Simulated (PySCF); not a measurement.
Job file and geometry (Å, from GFN2-xTB) of an NMR shielding run on `[H]/N=C/C(=O)O[C](=O)[GeH3]`, C₃H₅GeNO₃, GIAO PBE0/pcSseg-1 NMR shielding, non-relativistic, gas phase in PySCF 2.14.0, density-fitted response routines; density fitting, a coarse starting grid and PySCF grid level 2 are the driver's defaults:

```
$ OMP_NUM_THREADS=1 python probes_run.py task.json out

{"job": {"kind": "nmr", "xc": "PBE0", "basis": "pcSseg-1"}, "charge": 0, "multiplicity": 1}
N     -2.199394     0.783722     0.689210
C     -2.369335     0.144152    -0.373466
C     -1.189282    -0.429527    -1.105669
O     -1.284886    -1.051929    -2.119773
O     -0.032910    -0.142811    -0.451497
C      1.214915    -0.541419    -0.867555
O      1.447040    -1.169459    -1.847655
Ge     2.463427     0.180743     0.487994
H     -3.039875     1.146061     1.135025
H     -3.320098    -0.070966    -0.875469
H      2.800636     1.586634     0.122179
H      1.782465     0.181914     1.811670
H      3.722908    -0.616629     0.516029
```

**Question.** What does the program print?

**Answer.** 
```
coarse grid: 55976 points
cycle   1  E = -2473.4603824939  dE =  8.741e-01  |g| = 1.428e+00  |ddm| = 3.569e+00
cycle   2  E = -2472.4735001955  dE =  9.869e-01  |g| = 2.668e+00  |ddm| = 2.544e+00
cycle   3  E = -2473.7025225010  dE = -1.229e+00  |g| = 5.694e-01  |ddm| = 2.017e+00
cycle   4  E = -2473.7541886829  dE = -5.167e-02  |g| = 1.745e-01  |ddm| = 4.391e-01
cycle   5  E = -2473.7587210852  dE = -4.532e-03  |g| = 6.095e-02  |ddm| = 1.124e-01
cycle   6  E = -2473.7593198435  dE = -5.988e-04  |g| = 1.788e-02  |ddm| = 4.619e-02
cycle   7  E = -2473.7593812431  dE = -6.140e-05  |g| = 6.044e-03  |ddm| = 1.834e-02
cycle   8  E = -2473.7593878097  dE = -6.567e-06  |g| = 1.160e-03  |ddm| = 4.583e-03
final grid: 118144 points
cycle   9  E = -2473.7594098348  dE =  4.228e-07  |g| = 1.998e-03  |ddm| = 2.235e-03
cycle  10  E = -2473.7594074556  dE =  2.379e-06  |g| = 4.129e-03  |ddm| = 3.730e-03
cycle  11  E = -2473.7594104821  dE = -3.026e-06  |g| = 4.710e-04  |ddm| = 2.701e-03
cycle  12  E = -2473.7594105152  dE = -3.307e-08  |g| = 5.481e-05  |ddm| = 2.735e-04
cycle  13  E = -2473.7594105156  dE = -4.620e-10  |g| = 2.016e-05  |ddm| = 4.684e-05
converged SCF energy = -2473.7594105156

GIAO shielding tensors (ppm)
atom      isotropic    diamagn.    paramagn.     s11        s22        s33       span
  0 N     -146.081     325.131    -471.212   -589.620    -97.228    248.605    838.224
  1 C       19.308     247.996    -228.688    -94.672     47.942    104.653    199.325
  2 C       23.637     248.606    -224.969    -97.669     66.220    102.360    200.029
  3 O     -161.936     399.529    -561.465   -481.305   -303.449    298.946    780.252
  4 O       12.902     410.668    -397.766   -246.480    125.334    159.854    406.334
  5 C        8.456     251.710    -243.253   -115.305     57.226     83.449    198.754
  6 O     -232.002     401.191    -633.193   -673.050   -286.698    263.742    936.792
  7 Ge    1601.018    2754.207   -1153.190   1507.026   1623.685   1672.342    165.316
  8 H       18.335      27.404      -9.069      5.633     24.398     24.974     19.341
  9 H       23.710      26.600      -2.890     22.021     22.303     26.806      4.784
 10 H       27.735      28.109      -0.374     21.862     22.849     38.493     16.631
 11 H       27.629      28.660      -1.030     20.622     23.568     38.698     18.076
 12 H       27.974      27.653       0.321     21.414     22.934     39.575     18.161
```

Relativistic effects, spin–orbit coupling among them, are left out; they matter for Ge and for the light atoms bonded to it.

Size and cost of the density-fitted run: 185 basis functions, 29 s wall time on 1 thread of an Arm Neoverse V2, shared host; peak memory 0.8 GiB.
